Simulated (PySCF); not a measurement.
C₅H₁₂GeSi.
Structure used (PBE0-D3(BJ)/def2-SVP), in Å, numbered top down from 1:
```
atom  x, y, z in Å
C1    -1.6617   -1.3652    1.5597
C2    -1.9665   -0.9451    0.1231
C3    -1.4479   -1.9618   -0.8929
Si4   -1.2963    0.7866   -0.2427
C5     0.5385    0.7682   -0.0930
C6     1.7549    0.6922    0.0253
Ge7    3.6446    0.5859    0.2055
H8    -2.0756   -0.6586    2.2959
H9    -0.5746   -1.4258    1.7316
H10   -2.0856   -2.3598    1.7771
H11   -3.0630   -0.8536    0.0042
H12   -1.8617   -2.9643   -0.6929
H13   -0.3496   -2.0429   -0.8464
H14   -1.7178   -1.6908   -1.9255
H15   -1.8411    1.7833    0.7291
H16   -1.6556    1.2122   -1.6298
H17    4.0505    1.2125    1.5475
H18    4.2979    1.3493   -0.9556
H19    4.0632   -0.8913    0.1666
```

All values: PBE0/pcSseg-1 (PySCF, non-relativistic), on one gas-phase PBE0-D3(BJ)/def2-SVP geometry that isn't relaxed in the solvent. The solvent is an IEF-PCM continuum (Bondi radii, 1.10 Å for H, scaled by 1.2). Specific hydrogen bonds and non-electrostatic terms are outside this model. Spin–orbit coupling is left out although an atom past zinc is present.

| run | E − E(gas) (kcal/mol) | HOMO (eV) | HOMO–LUMO gap (eV) | dipole (D) |
| --- | --- | --- | --- | --- |
| gas | 0.00 | -7.78 | 7.37 | 0.80 |
| P | -0.83 | -7.77 | 7.37 | 0.90 |
| Q | -1.35 | -7.78 | 7.36 | 0.96 |

Problem. The runs were made in benzene and chloroform. Which run belongs to which solvent?

Solution. P = benzene, Q = chloroform. The dielectric constants are 2.271 (benzene), 4.711 (chloroform), and the energy falls further as ε rises. In this model the ground state sees the solvent through ε alone.

Problem. How constant is the ratio of the lowering to (ε − 1)/(2ε + 1)?

Solution. 
| solvent | (ε − 1)/(2ε + 1) | E − E(gas) (kcal/mol) | ratio (kcal/mol) | polarisation term (kcal/mol) |
| --- | --- | --- | --- | --- |
| benzene | 0.229 | -0.83 | -3.6 | -0.88 |
| chloroform | 0.356 | -1.35 | -3.8 | -1.49 |

The ratio changes by +4.3 % in size from benzene to chloroform. The polarisation term is half the interaction of the solute with the induced surface charges.

Run times: 3 timed runs behind this (PBE0/pcSseg-1 NMR shielding; inputs of 19 atoms) took 35 to 39 s of wall time each, on one thread of Arm Neoverse V1. The hosts were shared with other jobs, which can slow a run.
